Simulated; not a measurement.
The structure below was handed to an optimiser as a first guess. HfH, multiplicity 6.

```xyz
2

Hf    -0.0230    -0.0150    -1.0065
H      0.0230     0.0150     1.0065
```
Charge 0, spin multiplicity 6.

The numbers are results of PBE0/def2-TZVP with def2 ECPs, unrestricted as run, not measurements.

After 12 energy evaluations the energy has fallen by 23.40 kJ/mol and it ends as separated Hf + H (closest contact Hf1···H2 5.2 Å). Against the intended bonding: No longer counted as bonds: Hf1–H2 (2.01 → 5.19 Å). The end point (C∞v): shallow minimum of a very loose contact (lowest mode 34 cm⁻¹).

Final geometry:
```xyz
2

Hf    -0.0593    -0.0387    -2.5947
H      0.0593     0.0387     2.5947
```

At this level the state lies 357.1 kJ/mol above the end found at multiplicity 2, a state with doubts of its own. At the end point <S²> = 8.75. Spin–orbit coupling is left out, which matters for heavy atoms. Which piece holds the spin is not read from the run. Distances between the pieces and their soft modes are only loosely converged. Bonds are judged by distance (1.2 times the sum of covalent radii, 1.32 for bridging hydrogen, 1.5 where pieces are held stiffly; atoms across a flat four-ring of two O, N, S or halogen bridges, and doubly bridged s-block atoms, are not joined).
